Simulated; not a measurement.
The gradient vanishes at this geometry of PH5.

```xyz
6

P      0.0000     0.0000    -0.0768
H      0.0000     0.0000     1.3624
H      1.5154     0.0000    -0.3214
H      0.0000     1.5154    -0.3214
H     -1.5154     0.0000    -0.3214
H      0.0000    -1.5154    -0.3214
```
Charge 0, spin multiplicity 1.

Task: Is this stationary point a minimum or a saddle point for frozen-core CCSD(T)/6-31G, restricted? Give the evidence from the Hessian.

Result: Minimum. Vibrational wavenumbers (cm⁻¹): 196, 964, 982, 982, 1249, 1249, 1500, 1503, 1583, 1583, 1855, 2334. Another start of this set ends 0.32 kcal/mol lower at this level (trigonal bipyramidal; that end against this one: H–P 1.48/1.56 against 1.44/1.54 Å; sorted bond angles differing by up to 42°; D3h).
